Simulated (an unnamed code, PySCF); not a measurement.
System: C3H2O, charge 0, multiplicity 1. 
Structure (B3LYP-D3(BJ)/def2-TZVP (unnamed code) minimum search):
SMILES: C#CC=O
```xyz
6

C      1.4938     0.9359     0.6166
C      0.5445     0.2574     0.3296
C     -0.5874    -0.5911     0.0366
O     -1.2822    -0.4730    -0.9426
H      2.3310     1.5474     0.8534
H     -0.7781    -1.3760     0.7906
```

Property: vertical ionisation energy (to the doublet state of charge +1; each state is the SCF solution reached for its spin; the UHF <S^2> is 0.90 for the doublet (pure: 0.75); for the singlet the Hartree-Fock reference is unstable and T1 is 0.016), in eV. Correlated levels leave the core frozen unless marked. UHF or UKS for open shells. Spin-orbit coupling is left out. No relativistic terms. 

```csv
level,program,vertical ionisation energy (eV)
SVWN5/def2-TZVPD,unnamed code,…
r2SCAN/def2-TZVPD,unnamed code,10.44
PBE0/def2-TZVPD,unnamed code,10.55
BHLYP/def2-TZVPD,unnamed code,10.45
M06-2X/def2-TZVPD,PySCF,…
wB97M-V/def2-TZVPD,unnamed code,10.67
wB97X-V/def2-TZVPD,unnamed code,10.66
CCSD/aug-cc-pVDZ,unnamed code,10.58
```

Task: What belongs in the gaps?

Result: 
- SVWN5/def2-TZVPD, vertical ionisation energy (eV): 10.70
- M06-2X/def2-TZVPD, vertical ionisation energy (eV): 10.81
